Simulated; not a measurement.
Gas-phase electronic energies from the program, PBE0-D4/def2-TZVP geometries. CBS: MP2 limit from def2 TZ/QZ plus the TZ coupled-cluster correction, frozen cores. This one scheme is used for every species, atoms too. DFT in def2-TZVPP. Open shells (•) are unrestricted, without spin–orbit coupling. Spin–orbit coupling would lower the free atoms: a little for B, C, Si. Bonds to Zn are less sure, by a few kJ/mol each and by 10 to 20 or more in all where they break to atoms, as the def2 sets lack core-valence functions. Scalar relativity is left out up to krypton.

Reaction (atomization): `B[CH]([SiH3])[ZnH]` → B• + C• + 7 H• + Si• + Zn (atom)

```
             level  ΔE (kJ/mol)
            r2SCAN       3383.4
SCS-MP2/def2-TZVPP       3310.9
   CCSD/def2-TZVPP       3251.3
CCSD(T)/def2-TZVPP       3286.4
```

Task: What does CCSD(T)/CBS give? (Estimate.)

Result: Computed: +3351.8 kJ/mol. The listed levels differ from it by 31.6, -40.9, -100.5, -65.4 kJ/mol.

Largest T1 diagnostic among the species: 0.017.

In def2-TZVPP, CCSD(T) changes the Hartree–Fock value by +694.4 kJ/mol (the triples alone add +35.1 kJ/mol) and MP2 changes it by +714.5 kJ/mol; breaking electron pairs costs correlation energy, which Hartree–Fock lacks. The D4 term adds +38.9 kJ/mol with B3LYP and +20.3 kJ/mol with PBE0; it sums over pairs of atoms, weighted by their polarisabilities, and B3LYP, whose exchange is more repulsive, gets the larger term.

B3LYP here is the variant with VWN-RPA as its local correlation; programs differ in this.

For atomizations the MP2-based limit and the directly extrapolated one differ by several kJ/mol either way, and by 10 to 25 for some Ge, Se and Sn compounds, so smaller differences from it don't rank the levels.

Wall times of runs on species here (11 atoms): PBE0-D4/def2-TZVPP single point, 3.4 s; PBE0-D4/def2-TZVP relaxation, 39 s. They ran on 4 threads of Arm Neoverse V2. The hosts were shared, so the times are rough. The program was a development build.
